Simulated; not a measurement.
Results of a calculation; reference values are marked as such.
Cm, configuration [Rn] 5f7 6d1 7s2.

Code: a radial shooting solver on a logarithmic mesh with Libxc functionals. Model: scalar-relativistic Kohn-Sham, BLYP, spin-polarised, spherical densities, point nucleus; open shells are filled with parallel spins first (spin-orbit coupling, left out, can overturn this in heavy ions).

Energy parts (hartree):
part                       energy
total                 -31227.2653
kinetic                37519.1391
electron-nucleus      -79768.9094
Hartree                11534.1094
exchange-correlation    -511.6043

Orbitals (lengths in bohr, moments of r in powers of bohr; r(max) is where P^2 peaks):
1s down: occ. 1; eigenvalue (hartree) -4740.493; <r^4> 1.547e-07; r(max) 0.007486
1s up: occ. 1; eigenvalue (hartree) -4740.493; <r^4> 1.547e-07; r(max) 0.007486
2s up: occ. 1; eigenvalue (hartree) -901.1419; <r^4> 0.00002074; r(max) 0.04511
2s down: occ. 1; eigenvalue (hartree) -901.1405; <r^4> 0.00002074; r(max) 0.04511
2p up: occ. 3; eigenvalue (hartree) -735.9383; <r^4> 0.00001985; r(max) 0.03909
2p down: occ. 3; eigenvalue (hartree) -735.9371; <r^4> 0.00001985; r(max) 0.03909
3s up: occ. 1; eigenvalue (hartree) -230.7077; <r^4> 0.0007306; r(max) 0.1281
3s down: occ. 1; eigenvalue (hartree) -230.6774; <r^4> 0.0007305; r(max) 0.1281
3p up: occ. 3; eigenvalue (hartree) -185.3612; <r^4> 0.0009045; r(max) 0.1321
3p down: occ. 3; eigenvalue (hartree) -185.3292; <r^4> 0.0009043; r(max) 0.1321
3d up: occ. 5; eigenvalue (hartree) -148.8215; <r^4> 0.0007024; r(max) 0.1082
3d down: occ. 5; eigenvalue (hartree) -148.7962; <r^4> 0.0007022; r(max) 0.1082
4s up: occ. 1; eigenvalue (hartree) -60.31861; <r^4> 0.01444; r(max) 0.2846
4s down: occ. 1; eigenvalue (hartree) -60.29849; <r^4> 0.01444; r(max) 0.2846
4p up: occ. 3; eigenvalue (hartree) -45.54613; <r^4> 0.02057; r(max) 0.3065
4p down: occ. 3; eigenvalue (hartree) -45.52939; <r^4> 0.02056; r(max) 0.3065
4d up: occ. 5; eigenvalue (hartree) -31.65454; <r^4> 0.02552; r(max) 0.3092
4d down: occ. 5; eigenvalue (hartree) -31.63594; <r^4> 0.02548; r(max) 0.3092
4f up: occ. 7; eigenvalue (hartree) -17.25810; <r^4> 0.02745; r(max) 0.2662
4f down: occ. 7; eigenvalue (hartree) -17.22865; <r^4> 0.02733; r(max) 0.2663
5s up: occ. 1; eigenvalue (hartree) -13.76776; <r^4> 0.2469; r(max) 0.5851
5s down: occ. 1; eigenvalue (hartree) -13.67111; <r^4> 0.2444; r(max) 0.5841
5p up: occ. 3; eigenvalue (hartree) -9.11646; <r^4> 0.4136; r(max) 0.6529
5p down: occ. 3; eigenvalue (hartree) -8.99164; <r^4> 0.4090; r(max) 0.6514
5d up: occ. 5; eigenvalue (hartree) -4.48061; <r^4> 0.8153; r(max) 0.7324
5d down: occ. 5; eigenvalue (hartree) -4.33253; <r^4> 0.8101; r(max) 0.7298
6s up: occ. 1; eigenvalue (hartree) -2.09765; <r^4> 5.762; r(max) 1.229
6s down: occ. 1; eigenvalue (hartree) -1.95949; <r^4> 6.043; r(max) 1.233
6p up: occ. 3; eigenvalue (hartree) -0.97955; <r^4> 15.05; r(max) 1.478
6p down: occ. 3; eigenvalue (hartree) -0.87571; <r^4> 16.67; r(max) 1.494
5f up: occ. 7; eigenvalue (hartree) -0.28737; <r^4> 7.470; r(max) 0.9189
7s up: occ. 1; eigenvalue (hartree) -0.16943; <r^4> 410.6; r(max) 3.183
7s down: occ. 1; eigenvalue (hartree) -0.14648; <r^4> 511.4; r(max) 3.312
5f down: occ. 0; eigenvalue (hartree) -0.14300; <r^4> 11.50; r(max) 0.9183
6d up: occ. 1; eigenvalue (hartree) -0.08154; <r^4> 288.8; r(max) 2.218
6d down: occ. 0; eigenvalue (hartree) -0.04392; <r^4> 648.6; r(max) 2.386

The highest occupied level is 6d up at -2.219 eV. The configuration is held as typed, so some empty levels lie below it. Spin moment in Bohr magnetons: 8. For comparison, the ionisation energy in NIST's Atomic Spectra Database is 5.992 eV (measured). In exact Kohn-Sham theory the highest level is minus the ionisation energy, but local and semilocal functionals leave it too shallow, through self-interaction and a potential that decays too fast; potentials with the right tail come closer. The density falls to 0.001 e/bohr^3 at r = 5.20 bohr. Summed over all electrons, <r^2> = 97.54 bohr^2, which gives a Langevin (diamagnetic) susceptibility term of -77.3 x 10^-6 cm^3/mol.

Time and hardware: the run behind this took 0.38 s of wall time on one thread (processor not recorded).
